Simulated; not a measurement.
A set of 12 reactions (redistribution), with CCSD(T)/CBS values in kJ/mol:

| reaction | ΔE |
| --- | --- |
| `[F][Zn][CH2]Cl` + `C[O][Zn][OH]` → `C[O][Zn][F]` + `[OH][Zn][CH2]Cl` | 3.9 |
| `B[CH2][AlH2]` + `CB(N)Cl` → `CB[CH2][AlH2]` + `NBCl` | 0.8 |
| `B[C]1([AlH2])CC1` + `C[SiH2]N[SiH2]O` → `O[SiH2]N[SiH2][AlH2]` + `BC1(C)CC1` | 53.8 |
| `P[SiH2]CCl` + `CO[SiH2]N` → `N[SiH2]CCl` + `CO[SiH2]P` | 16.4 |
| `C[O][Al]([OH])[SH]` + `O[SiH]([SiH3])Cl` → `C[O][Al]([OH])[SiH3]` + `O[SiH](S)Cl` | 27.6 |
| `C[CH]([SiH3])[AlH][AlH2]` + `CBBF` → `C[BH][AlH][AlH2]` + `CC([SiH3])BF` | -14.5 |
| `[SiH3][CH2][GeH2][PH2]` + `S[PH][GaH2]` → `P[PH][GaH2]` + `[SiH3][CH2][GeH2][SH]` | -8.3 |
| `CC#[C][GeH2][OH]` + `BN` → `CC#[C][GeH3]` + `NBO` | -88.0 |
| `CC=C([SiH3])[SiH3]` + `O[CH2][SnH2][SH]` → `[SiH3][CH2][SnH2][SH]` + `C/C=C(\O)[SiH3]` | -40.3 |
| `F[Si](F)(Cl)Cl` + `Cl[SiH2][O][GeH2][Cl]` → `F[Si](F)(Cl)O[SiH2]Cl` + `[Cl][GeH2][Cl]` | -57.0 |
| `[BH2][Zn][F]` + `[CH3][SnH2][CH2]Cl` → `[BH2][SnH2][CH2]Cl` + `[CH3][Zn][F]` | -15.1 |
| `NB(F)[O][GeH3]` + `CBCC` → `CC[BH][GeH3]` + `COB(N)F` | 137.9 |

Program: an electronic-structure code. Geometries: PBE0-D4/def2-TZVP. ΔE: electronic, gas phase. CBS: MP2 limit from def2 TZ/QZ plus the TZ coupled-cluster correction, frozen cores. This one scheme is used for every species. Functionals use def2-TZVPP. B3LYP here is the variant with VWN-RPA as its local correlation; programs differ in this. Elements past krypton have def2 core potentials. For Ga, Ge, Sn outer-core shells are correlated without core-valence functions, which leaves a few kJ/mol of doubt a bond. Scalar relativity is left out up to krypton. Each species was taken in one conformer, which may not be the lowest. Close contacts that the SMILES don't draw, and that count in the energies: Ga···S 2.53 Å in `S[PH][GaH2]`; Cl···B 2.10 Å in `[BH2][SnH2][CH2]Cl`.

Problem. Give the mean, mean absolute and largest difference (level minus CCSD(T)/CBS, kJ/mol) for: PBE-D4, r2SCAN-D4, PBE0-D4, B3LYP-D4, ωB97X-V, ωB97M-V, PBE, PBE0, B3LYP, MP2/def2-TZVPP, CCSD/def2-TZVPP, CCSD(T)/def2-TZVPP, MP2/def2-QZVPP, CCSD/CBS(def2). (Best estimate.)

Solution. The calculation gave: 
```tsv
level	mean	mean absolute	largest
PBE-D4	-3.6	6.0	-16.1
r2SCAN-D4	-1.5	2.1	-7.3
PBE0-D4	-3.3	3.8	-10.7
B3LYP-D4	0.2	2.4	6.4
ωB97X-V	-0.1	1.8	5.9
ωB97M-V	0.7	1.6	5.5
PBE	-3.8	6.1	-14.3
PBE0	-3.4	3.9	-11.3
B3LYP	0.0	3.1	9.7
MP2/def2-TZVPP	1.8	3.6	12.1
CCSD/def2-TZVPP	0.5	2.1	10.2
CCSD(T)/def2-TZVPP	0.3	1.0	2.4
MP2/def2-QZVPP	1.7	3.8	11.3
CCSD/CBS(def2)	0.3	1.5	8.4
```

The largest T1 diagnostic in the set is 0.017, for `C[O][Zn][F]` (customary mark 0.02).

CCSD(T)/CBS is a level of theory with its own doubt, and the functionals carry their triple-zeta basis error, so these figures describe this set and don't rank the functionals.

Wall-clock times of runs on species here (5 to 15 atoms): PBE-D4/def2-TZVPP single point (48 runs), 0.7 to 8 s each on 2 to 4 threads, plus one NVIDIA H100 GPU for 2 of the runs; B97M-V/def2-TZVPP single point (29 runs), 1.8 to 49 s each on 2 to 4 threads, plus one NVIDIA H100 GPU for one of the runs; CCSD(T)/def2-QZVPP single point (7 runs), 6.5 to 76 s each on 2 to 3 threads, plus one NVIDIA H100 GPU for 6 of the runs; CCSD(T)/def2-TZVPP single point (42 runs), 2.1 s to 21 min each on 2 to 4 threads, plus one NVIDIA H100 GPU for 6 of the runs. They ran on various AMD EPYC, Arm Neoverse and Intel Xeon processors (where recorded). Some hosts and some GPUs were shared, and the program was a development build.
